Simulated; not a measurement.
Saddle point of CH10OSi2, closed shell (CH₆OSi ([CH3][O][SiH3]) + SiH₄ → CH₈OSi₂ ([CH3][O][SiH2][SiH3]) + H₂; bonds formed: Si1–Si8, H2–H7; bonds broken: Si1–H2, H7–Si8), PBE0-D4/def2-TZVP structure:

```json
{"atom": "Si1", "x (Å)": "-0.1612", "y (Å)": "-0.4647", "z (Å)": "0.1607"}
{"atom": "H2", "x (Å)": "0.2738", "y (Å)": "1.1886", "z (Å)": "-0.1759"}
{"atom": "O3", "x (Å)": "-1.4107", "y (Å)": "0.1610", "z (Å)": "1.0336"}
{"atom": "C4", "x (Å)": "-2.2873", "y (Å)": "1.1664", "z (Å)": "0.5806"}
{"atom": "H5", "x (Å)": "-0.5828", "y (Å)": "-0.8061", "z (Å)": "-1.2162"}
{"atom": "H6", "x (Å)": "0.1892", "y (Å)": "-1.5165", "z (Å)": "1.1530"}
{"atom": "H7", "x (Å)": "1.0469", "y (Å)": "0.5555", "z (Å)": "-0.2852"}
{"atom": "Si8", "x (Å)": "2.2827", "y (Å)": "-0.9654", "z (Å)": "-0.5787"}
{"atom": "H9", "x (Å)": "-2.7200", "y (Å)": "0.9164", "z (Å)": "-0.3942"}
{"atom": "H10", "x (Å)": "-3.0941", "y (Å)": "1.2647", "z (Å)": "1.3080"}
{"atom": "H11", "x (Å)": "-1.7776", "y (Å)": "2.1320", "z (Å)": "0.4940"}
{"atom": "H12", "x (Å)": "2.0584", "y (Å)": "-2.4022", "z (Å)": "-0.9104"}
{"atom": "H13", "x (Å)": "3.2243", "y (Å)": "-0.9093", "z (Å)": "0.5772"}
{"atom": "H14", "x (Å)": "2.9582", "y (Å)": "-0.3204", "z (Å)": "-1.7466"}
```

Energies are electronic, without zero-point energy. Barriers and step energies count from the start structure reached by relaxing down the imaginary mode; all methods use the PBE0-D4 structures, on which another method's saddle can fall below an end. Basis: def2-TZVPP, with def2-QZVPP for the basis limit; cores frozen in the correlated methods. B3LYP uses VWN-RPA correlation. Extrapolation: Hartree–Fock as exp(−7.88 √X), correlation as X^−2.97.

```
      method  barrier (kcal/mol)  step energy (kcal/mol)
       SPW92               44.17                    3.77
      PBE-D4               51.70                    2.46
     BLYP-D4               60.10                    4.74
   r2SCAN-D4               57.20                    4.58
      B97M-V               58.40                    5.37
     PBE0-D4               57.55                    3.98
    B3LYP-D4               64.17                    5.90
  r2SCAN0-D4                   ?                    5.56
    BHLYP-D4               71.31                    7.74
CAM-B3LYP-D4               67.58                    7.30
     wB97X-V                   ?                    6.15
     wB97M-V               65.25                    7.17
      B2PLYP               67.19                    7.04
    PBE-QIDH               63.86                    5.88
  RPA on PBE                   ?                    7.44
          HF               88.78                   11.84
         MP2               67.32                    6.72
        CCSD               70.69                    7.64
     CCSD(T)               67.26                    6.66
```

(1) Fill in the withheld barriers. (Judge from chemistry; the value comes from the calculation.)

T1 diagnostic: at most 0.014.

Answers

(1) The calculation gives: r2SCAN0-D4 61.19; RPA on PBE 68.18; wB97X-V 66.70 kcal/mol. Each is the energy of the saddle less that of the start structure, by the same method.

For comparison, the barrier by CCSD(T) at an estimated basis limit (MP2 extrapolated from triple and quadruple zeta, plus CCSD(T) − MP2 in triple zeta) is 65.71 kcal/mol.

Labels in which every atom is bracketed show which atoms are joined, not bond orders.

For scale, one of the runs: CCSD(T)/def2-TZVPP, 286 basis functions, launched by `dft run in.yaml --threads 8 --pin off --events-out ev --progress --plain --max-ram 19148MiB`. The run took 37 s on 8 CPU threads of an Intel Xeon 6975P-C (shared host), with 8.8 GiB of host memory at its peak.
